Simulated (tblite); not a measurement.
Method: GFN2-xTB as coded in tblite; computed harmonic values from a numerical Hessian at the method's own geometry, unscaled. This tight-binding method is rough: wavenumbers can miss measured ones by several per cent, in bad cases by 10 to 20. Modes of hydrogen on silicon and sulfur can be 10 to 20 % off. One conformer each. Open shells enter through the occupations alone, without spin polarisation, and single modes of such species can be off by tens of per cent. Thermal functions are those of the rigid rotor and harmonic oscillator, without mixing of conformers.

Problem. Order these by their ideal-gas entropy at 500 K and 1 bar, highest first (cal/(mol K)).
A. `C#CC[Si@H](OC)O[SiH2]C`
B. `C#Cc1cccc(S)c1[O-]`
C. `C=C[P@](=O)(C[SiH3])C1CC1`
D. `CC(C)(C(OC)=O)C`
E. `C=CCN([SiH3])C1=C[C@H]1C#N`
F. `[C@@H](C(=[O+])O)(C(C)C)C` [radical]

Solution. A (154.9), C (142.2), E (140.5), D (124.0), F (119.7), B (115.9).

```tsv
SMILES	atoms	mass (u)	symmetry number	modes under 300 cm⁻¹	ZPE (kcal/mol)	S translation (cal/(mol K))	S rotation	S vibration	S spin	S	Cp
C#CC[Si@H](OC)O[SiH2]C	21	160.04	1	13	96.2	43.7	32.1	79.1	0.0	154.9	69.3
C=C[P@](=O)(C[SiH3])C1CC1	22	160.05	1	10	105.5	43.7	31.7	66.8	0.0	142.2	69.6
C=CCN([SiH3])C1=C[C@H]1C#N	20	150.06	1	10	90.7	43.5	31.8	65.2	0.0	140.5	65.3
COC(=O)C(C)(C)C	20	116.08	1	9	107.1	42.8	29.8	51.4	0.0	124.0	56.2
CC(C)[C@H](C)C(=[O+])O	20	116.08	1	7	105.2	42.8	29.8	45.8	1.4	119.7	57.5
C#Cc1cccc(S)c1[O-]	15	149.01	1	5	59.9	43.5	31.5	40.9	0.0	115.9	52.1
```

Entropies and Cp are for 500 K and 1 bar.

Run times: 5 of the runs behind this (GFN2-xTB harmonic vibrations; inputs of 15 to 22 atoms) needed 0.47 to 1.3 s of wall time each (median 0.98 s), on one thread of various AMD EPYC and Arm Neoverse processors. The hosts were shared with other jobs, which can slow a run.
